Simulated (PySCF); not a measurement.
CH4OZn, charge -1, doublet, geometry from GFN2-xTB (such geometries of metal compounds can be far from the true shape) (a state made from the parent by changing its charge; the spin is typed, not shown lowest); WB97X/6-31G, TDA (PySCF).

A correct input:

PySCF was given this input:
```python
from pyscf import gto, scf, dft, tdscf

mol = gto.M(
    atom='''
Zn    0.072668    0.136092    0.458562
C    -0.241562    1.465092   -1.462803
H    -1.076813    2.172355   -1.382162
H    -0.458082    0.808431   -2.307860
H     0.643077    2.055444   -1.732345
O     0.007441   -1.906179   -0.015649
H     0.101612   -2.660103    0.567510
''',
    basis='6-31g',
    charge=-1,
    spin=1,
    verbose=3,
)

mf = dft.UKS(mol)
mf.xc = 'wb97x'
mf.kernel()
td = mf.TDA()
td.nstates = 5
td.kernel()
td.analyze()
```

It converges to -1894.73288 Eh.

Edit:
```diff
 td.nstates = 5
+td.analyze()
 td.kernel()
-td.analyze()
```

### Question
Predict the outcome of the edited job.

### Answer
td.analyze() was called ahead of td.kernel(). The run stops with an error: `TypeError: unsupported operand type(s) for *: 'NoneType' and 'float'`.

Edit:
```diff
 td.nstates = 5
+td.max_cycle = 1
 td.kernel()
```

### Question
What happens when this is run?

### Answer
td.max_cycle is too small. The run doesn't converge: `TD-SCF states [0, 1, 2, 3, 4] not converged.`.

Edit:
```diff
 ''',
-    basis='6-31g',
+    basis='sto-3g',
     charge=-1,
```

### Question
Predict the outcome of the edited job.

### Answer
In STO-3G the ground-state SCF of this radical anion doesn't converge in 50 cycles: `WARN: Ground state SCF is not converged`. The TDA step still runs and converges, but on unconverged orbitals, so its excitation energies are meaningless.
